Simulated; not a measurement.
Tuning the range parameter of LC-ωPBE so that −HOMO meets the ionisation energy; basis def2-SVP. System: SiHMe2(SiMe3) (C₅H₁₆Si₂). Charge 0, multiplicity 1. Geometry: r2SCAN-D4/def2-SVP. The ionised state is a doublet.

Geometry of the singlet:

Cartesian coordinates in Å:
```
Si 0.161 1.451 -0.028
H 1.293 2.088 -0.789
C -1.470 2.102 -0.733
H -1.538 3.198 -0.634
H -2.331 1.662 -0.203
H -1.574 1.856 -1.803
C 0.315 1.952 1.791
H 1.275 1.622 2.220
H -0.494 1.503 2.393
H 0.253 3.047 1.909
Si 0.290 -0.889 -0.258
C 1.913 -1.530 0.470
C -1.156 -1.681 0.673
C 0.186 -1.375 -2.082
H 1.980 -2.627 0.373
H 2.000 -1.284 1.541
H 2.785 -1.094 -0.045
H -1.133 -1.430 1.746
H -2.127 -1.346 0.272
H -1.122 -2.781 0.587
H -0.757 -1.032 -2.539
H 1.016 -0.939 -2.662
H 0.234 -2.472 -2.199
```

```csv
ω (1/bohr),HOMO (eV),LUMO (eV),vertical IE (eV),HOMO + IE (eV)
0.1,-7.28,1.65,8.50,1.22
0.15,-7.86,2.15,8.58,0.72
0.2,-8.34,2.53,8.67,0.34
0.3,-9.06,3.00,8.87,-0.19
```

Where does the tuning condition hold?

Near ω = 0.26 bohr⁻¹, by linear interpolation.

Time and hardware: 8 timed runs behind this (inputs of 23 atoms) took 2.6 to 7 s of wall time each (median 4.4 s), on 4 threads of Arm Neoverse V2. Launch command: `dft run in.yaml --threads 4 --pin off --events-out ev --progress --plain --max-ram 8704MiB`. The hosts were shared, and the program was a development build.
